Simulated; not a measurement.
Reactions of Al$_{2}$H$_{4}$O, SMILES `[OH][AlH][AlH2]`.

Computed with an electronic-structure code on PBE0-D4/def2-TZVP structures; ΔE is electronic, products minus reactants. CBS: MP2 limit from def2 TZ/QZ plus the TZ coupled-cluster correction, frozen cores. This one scheme is used for every species. DFT in def2-TZVPP. For Ge outer-core shells are correlated without core-valence functions, which leaves a few kJ/mol of doubt a bond. Scalar relativity is left out up to krypton. Each species was taken in one conformer, which may not be the lowest. Close contacts that the SMILES don't draw, and that count in the energies: F···Al 2.04 Å in `[OH][AlH][S]BF`.

```json
{"reaction": "`[OH][AlH][AlH2]` + `N[SiH2][GeH3]` → `[AlH2][NH][SiH2][GeH3]` + `[OH][AlH2]`", "r2SCAN-D4 (kJ/mol)": "-111", "B2PLYP (kJ/mol)": "-113", "HF/CBS(def2) (kJ/mol)": "-110", "CCSD(T)/CBS(def2) (kJ/mol)": "-110"}
{"reaction": "`[OH][AlH][AlH2]` + `C[CH2][AlH][SiH3]` → `C[CH]([AlH2])[AlH][SiH3]` + `[OH][AlH2]`", "r2SCAN-D4 (kJ/mol)": "-14", "B2PLYP (kJ/mol)": "-10", "HF/CBS(def2) (kJ/mol)": "2", "CCSD(T)/CBS(def2) (kJ/mol)": "-12"}
{"reaction": "`[OH][AlH][AlH2]` + `OC[SiH2][SiH3]` → `[AlH2][O]C[SiH2][SiH3]` + `[OH][AlH2]`", "r2SCAN-D4 (kJ/mol)": "-141", "B2PLYP (kJ/mol)": "-147", "HF/CBS(def2) (kJ/mol)": "-148", "CCSD(T)/CBS(def2) (kJ/mol)": "-140"}
{"reaction": "`[OH][AlH][AlH2]` + `[SiH3]P` → `[OH][AlH][SiH2]P` + `[AlH3]`", "r2SCAN-D4 (kJ/mol)": "-9", "B2PLYP (kJ/mol)": "-4", "HF/CBS(def2) (kJ/mol)": "3", "CCSD(T)/CBS(def2) (kJ/mol)": "-5"}
{"reaction": "`[OH][AlH][AlH2]` + `OCF` → `[OH][AlH][O]CF` + `[AlH3]`", "r2SCAN-D4 (kJ/mol)": "-144", "B2PLYP (kJ/mol)": "-147", "HF/CBS(def2) (kJ/mol)": "-152", "CCSD(T)/CBS(def2) (kJ/mol)": "-140"}
{"reaction": "`[OH][AlH][AlH2]` + CH₃SH → `C[S][AlH2]` + `[OH][AlH2]`", "r2SCAN-D4 (kJ/mol)": "-118", "B2PLYP (kJ/mol)": "-116", "HF/CBS(def2) (kJ/mol)": "-111", "CCSD(T)/CBS(def2) (kJ/mol)": "-114"}
{"reaction": "`[OH][AlH][AlH2]` + `C[Si](O)(F)Cl` → `C[Si](F)(Cl)[O][AlH2]` + `[OH][AlH2]`", "r2SCAN-D4 (kJ/mol)": "-164", "B2PLYP (kJ/mol)": "-170", "HF/CBS(def2) (kJ/mol)": "-181", "CCSD(T)/CBS(def2) (kJ/mol)": "-165"}
{"reaction": "`[OH][AlH][AlH2]` + CH₃OH → `C[O][AlH2]` + `[OH][AlH2]`", "r2SCAN-D4 (kJ/mol)": "-140", "B2PLYP (kJ/mol)": "-146", "HF/CBS(def2) (kJ/mol)": "-146", "CCSD(T)/CBS(def2) (kJ/mol)": "-136"}
{"reaction": "`[OH][AlH][AlH2]` + `FBS` → `[OH][AlH][S]BF` + `[AlH3]`", "r2SCAN-D4 (kJ/mol)": "-127", "B2PLYP (kJ/mol)": "-120", "HF/CBS(def2) (kJ/mol)": "-112", "CCSD(T)/CBS(def2) (kJ/mol)": "-126"}
{"reaction": "`[OH][AlH][AlH2]` + `C=N` → `N=[CH][AlH][OH]` + `[AlH3]`", "r2SCAN-D4 (kJ/mol)": "10", "B2PLYP (kJ/mol)": "9", "HF/CBS(def2) (kJ/mol)": "15", "CCSD(T)/CBS(def2) (kJ/mol)": "12"}
```

Largest T1 diagnostic: 0.014, for `[OH][AlH][SiH2]P`.

Wall-clock times of runs on species here (4 to 15 atoms): PBE0-D4/def2-TZVPP single point (23 runs), 0.35 to 7.5 s each on 2 to 4 threads; r2SCAN-D4/def2-TZVPP single point (23 runs), 0.65 to 11 s each on 2 to 4 threads; PBE0-D4/def2-TZVP relaxation (23 runs), 1.1 s to 4.5 min each on 2 to 4 threads; CCSD(T)/def2-TZVPP single point (23 runs), 0.85 s to 23 min each on 2 to 4 threads, plus one NVIDIA H100 GPU for one of the runs; PBE0-D4/def2-TZVP vibrational analysis (18 runs), 6 s to 3.2 min each on 2 to 4 threads. They ran on various AMD EPYC, Arm Neoverse and Intel Xeon processors (where recorded). Some hosts and some GPUs were shared, so the times are rough. The program was a development build.
